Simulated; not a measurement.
`[OH][GeH]1[CH2][O]1` and `C=[N][GeH]1[CH2][O]1` differ in one atom or group.

PBE0-D4/def2-TZVP geometries, multiplicity 1. Each molecule was computed in one conformer, which needn't be the lowest.

Scalar relativity is left out up to krypton.

| property | `[OH][GeH]1[CH2][O]1` |
| --- | --- |
| size of the dipole moment (PBE/def2-TZVPP) / D | 2.09 |
| LUMO energy (PBE/def2-TZVPP) / eV | -1.35 |
| LUMO energy (B3LYP/def2-TZVPP) / eV | -0.76 |
| size of the dipole moment (B3LYP/def2-TZVPP) / D | 2.30 |
| HOMO energy (PBE0/def2-TZVPP) / eV | -7.22 |
| HOMO–LUMO gap (B3LYP/def2-TZVPP) / eV | 6.26 |

**Question.** Give the same properties after the change, and the shifts. (An estimate is asked.)

**Answer.** Computed: 
```json
{"property": "size of the dipole moment (PBE/def2-TZVPP) / D", "`C=[N][GeH]1[CH2][O]1`": "0.84", "shift": "-1.25"}
{"property": "LUMO energy (PBE/def2-TZVPP) / eV", "`C=[N][GeH]1[CH2][O]1`": "-2.25", "shift": "-0.90"}
{"property": "LUMO energy (B3LYP/def2-TZVPP) / eV", "`C=[N][GeH]1[CH2][O]1`": "-1.48", "shift": "-0.72"}
{"property": "size of the dipole moment (B3LYP/def2-TZVPP) / D", "`C=[N][GeH]1[CH2][O]1`": "0.97", "shift": "-1.33"}
{"property": "HOMO energy (PBE0/def2-TZVPP) / eV", "`C=[N][GeH]1[CH2][O]1`": "-7.16", "shift": "0.06"}
{"property": "HOMO–LUMO gap (B3LYP/def2-TZVPP) / eV", "`C=[N][GeH]1[CH2][O]1`": "5.49", "shift": "-0.77"}
```

With PBE0 the HOMO rises by 0.06 eV and the LUMO falls by 0.79 eV, so the gap narrows by about 0.85 eV. PBE moves the HOMO by 0.02 eV and ωB97M-V by 0.10 eV. Dipoles are sizes alone; their direction can turn.

B3LYP here is the variant with VWN-RPA as its local correlation; programs differ in this.

Positive LUMOs are unbound, so they and the gaps depend on the basis.

Wall-clock times of runs on species here (8 to 10 atoms): PBE0-D4/def2-TZVPP single point (2 runs), 2 to 3.9 s each on 2 to 4 threads; wB97M-V/def2-TZVPP single point (2 runs), 6.5 to 13 s each on 2 to 4 threads; B97M-V/def2-TZVPP single point, 14 s on 2 threads; PBE0-D4/def2-TZVP relaxation (2 runs), 28 to 68 s each on 2 to 4 threads; PBE0-D4/def2-TZVP vibrational analysis, 2.4 min on 2 threads. They ran on Arm Neoverse V2 or Intel Xeon Platinum 8488C. The hosts were shared with other jobs. The program was a development build.
